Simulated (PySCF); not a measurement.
**Polarisability and C₆ of At⁻ (astatine, charge -1)**

[Rn], closed-shell 1S. Computed with PySCF 2.14 in aug-cc-pVQZ-DK3 (10s9p7d4f2g, 118 functions), with scalar relativity by spin-free X2C-1e. Coupled (time-dependent) response in atomic units; α is the mean over directions.

| method | mean α (bohr³) | C₆ (like pair) | S(−4) |
| --- | --- | --- | --- |
| TPSSh | 82.25 | 1335 | 1829 |

S(−4) is the Cauchy moment in α(ω) = α(0) + S(−4) ω² + …

α(iu) at TPSSh:

```csv
u (hartree),α(iu) (bohr³)
0,82.25
0.0500,78.05
0.100,68.62
0.200,49.36
0.300,35.66
0.500,20.58
0.750,12.22
1.00,8.218
1.50,4.628
2.00,3.062
3.00,1.679
5.00,0.7384
```

A single London oscillator, α(iu) = α/(1 + u²/ω²), gives C₆ = (3/4) ω α². Matching the computed C₆ needs ω = 4 × 1335 / (3 × 82.25²) = 0.263 hartree.

For an ion, C₆ is the dispersion term alone; charge-induced terms of lower order in 1/R come first.

Spin-orbit coupling, which splits the p, d and f shells strongly at this Z, is absent.
